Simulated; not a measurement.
Reactions of `[F][GeH2][CH2][GeH3]`.

Computed with an electronic-structure code on PBE0-D4/def2-TZVP structures; ΔE is electronic, products minus reactants. CCSD(T)/CBS is the MP2 limit (def2-TZVPP, def2-QZVPP) plus CCSD(T) − MP2 in def2-TZVPP, frozen cores. This one scheme is used for every species. Functionals use def2-TZVPP. B3LYP here is the variant with VWN-RPA as its local correlation; programs differ in this. def2 core potentials past Kr. For Ge, I, In outer-core shells are correlated without core-valence functions, which leaves a few kJ/mol of doubt a bond. Scalar relativity is left out up to krypton. Each species was taken in one conformer, which may not be the lowest.

```json
{"reaction": "`[F][GeH2][CH2][GeH3]` → `F[CH2][GeH3]` + `[GeH2]`", "B3LYP-D4 (eV)": "3.20", "r2SCAN-D4 (eV)": "3.56", "CCSD(T)/CBS(def2) (eV)": "3.53"}
{"reaction": "`[F][GeH2][CH2][GeH3]` + `C=COC(C)C` → `CC(C)[O][GeH2][F]` + `C=C[CH2][GeH3]`", "B3LYP-D4 (eV)": "-0.61", "r2SCAN-D4 (eV)": "-0.56", "CCSD(T)/CBS(def2) (eV)": "-0.61"}
{"reaction": "`[F][GeH2][CH2][GeH3]` → `[CH3][GeH3]` + `[F][GeH]`", "B3LYP-D4 (eV)": "0.93", "r2SCAN-D4 (eV)": "1.24", "CCSD(T)/CBS(def2) (eV)": "1.21"}
{"reaction": "`[F][GeH2][CH2][GeH3]` + HI → `[F][GeH2][I]` + `[CH3][GeH3]`", "B3LYP-D4 (eV)": "-0.94", "r2SCAN-D4 (eV)": "-0.94", "CCSD(T)/CBS(def2) (eV)": "-0.84"}
{"reaction": "`[F][GeH2][CH2][GeH3]` + `CN[SiH2]O` → `C[N]([GeH3])[SiH2]O` + `[CH3][GeH2][F]`", "B3LYP-D4 (eV)": "-0.23", "r2SCAN-D4 (eV)": "-0.20", "CCSD(T)/CBS(def2) (eV)": "-0.19"}
{"reaction": "`[F][GeH2][CH2][GeH3]` + `N[SiH](F)Cl` → `F[SiH](Cl)[NH][GeH3]` + `[CH3][GeH2][F]`", "B3LYP-D4 (eV)": "-0.26", "r2SCAN-D4 (eV)": "-0.23", "CCSD(T)/CBS(def2) (eV)": "-0.21"}
{"reaction": "`[F][GeH2][CH2][GeH3]` + NH₃ → `[NH2][GeH2][F]` + `[CH3][GeH3]`", "B3LYP-D4 (eV)": "-0.28", "r2SCAN-D4 (eV)": "-0.28", "CCSD(T)/CBS(def2) (eV)": "-0.21"}
{"reaction": "`[F][GeH2][CH2][GeH3]` + H₂O → `[OH][GeH2][F]` + `[CH3][GeH3]`", "B3LYP-D4 (eV)": "-0.50", "r2SCAN-D4 (eV)": "-0.51", "CCSD(T)/CBS(def2) (eV)": "-0.38"}
{"reaction": "`[F][GeH2][CH2][GeH3]` + H₂ → `[CH3][GeH2][F]` + GeH₄", "B3LYP-D4 (eV)": "-0.39", "r2SCAN-D4 (eV)": "-0.36", "CCSD(T)/CBS(def2) (eV)": "-0.29"}
{"reaction": "`[F][GeH2][CH2][GeH3]` + `[F][InH][Cl]` → `[F][InH][GeH3]` + `[F][GeH2][CH2]Cl`", "B3LYP-D4 (eV)": "1.26", "r2SCAN-D4 (eV)": "1.34", "CCSD(T)/CBS(def2) (eV)": "1.39"}
```

Largest T1 diagnostic: 0.015, for `[F][InH][Cl]`.

Wall times of runs on species here (2 to 16 atoms): PBE0-D4/def2-TZVPP single point (24 runs), 0.05 to 14 s each on 2 to 4 threads, plus one NVIDIA H100 GPU for 2 of the runs; r2SCAN-D4/def2-TZVPP single point (24 runs), 0.2 to 18 s each on 2 to 4 threads, plus one NVIDIA H100 GPU for 2 of the runs; PBE0-D4/def2-TZVP relaxation (24 runs), 0.15 s to 1.7 min each on 2 to 4 threads, plus one NVIDIA H100 GPU for 4 of the runs; PBE0-D4/def2-TZVP vibrational analysis (20 runs), 0.15 s to 3.1 min each on 2 to 4 threads, plus one NVIDIA H100 GPU for 2 of the runs. They ran on various AMD EPYC, Arm Neoverse and Intel Xeon processors (where recorded). Some hosts and some GPUs were shared, so the times are rough. The program was a development build.
